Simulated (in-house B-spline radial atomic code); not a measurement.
Ionisation energies with and without relativity, with size and susceptibility from the Dirac run. Dirac energy differences include first-order Breit, QED and recoil terms. NIST's values go from ground level to ground level; the uncertainty of those that are theory runs from under 0.1 % in few-electron ions to several per cent in heavy many-electron ones. Computed with a B-spline radial code for spherical atoms: non-relativistic Hartree-Fock and Dirac-Hartree-Fock, averages of the configuration (point nuclei without relativity, finite nuclei with it).

```csv
ion,configuration,configuration after,ionisation non-relativistic (eV),ionisation Dirac Breit and QED (eV),tabulated value (eV),tabulated kind,radius at density 0.001 (bohr),diamagnetic susceptibility (10⁻⁶ cm³/mol)
He+,1s1,bare,54.42,54.42,54.41777,tabulated theory,1.961,-0.59392
Mg+,[Ne] 3s1,[He] 2s2 2p6,14.72,14.74,15.03527,measured,3.841,-11.065
Cu+,[Ar] 3d10,[Ar] 3d9,17.52,17.33,20.29239,measured,3.166,-14.73
Zn+,[Ar] 3d10 4s1,[Ar] 3d10,16.56,16.83,17.96439,measured,3.671,-17.718
Ga+,[Ar] 3d10 4s2,[Ar] 3d10 4s1,18.46,18.75,20.51514,measured,3.826,-19.706
Sr+,[Kr] 5s1,[Ar] 3d10 4s2 4p6,10.29,10.44,11.03028,measured,4.523,-35.65
In+,[Kr] 4d10 5s2,[Kr] 4d10 5s1,16.28,17.02,18.87041,measured,4.074,-32.729
Tb+,[Xe] 4f9 6s1,[Xe] 4f9,10.06,10.64,11.513,semi-empirical,4.509,-44.737
Bi+,[Xe] 4f14 5d10 6s2 6p2,[Xe] 4f14 5d10 6s2 6p1,14.60,14.82,16.703,measured,4.376,-48.272
Ac+,[Rn] 7s2,[Rn] 7s1,9.57,10.54,11.75,semi-empirical,5.243,-72.046
No+,[Rn] 5f14 7s1,[Rn] 5f14,9.82,11.83,12.93,tabulated theory,4.362,-52.055
Lr+,[Rn] 5f14 7s2,[Rn] 5f14 7s1,10.96,13.09,14.54,tabulated theory,4.672,-56.736
Hs+,[Rn] 5f14 6d5 7s2,[Rn] 5f14 6d5 7s1,12.92,17.54,18.2,semi-empirical,4.344,-57.212
```

Timing: 50 timed runs behind this took 0.02 to 2.5 s of wall time each (median 0.21 s), on one thread (processor not recorded).
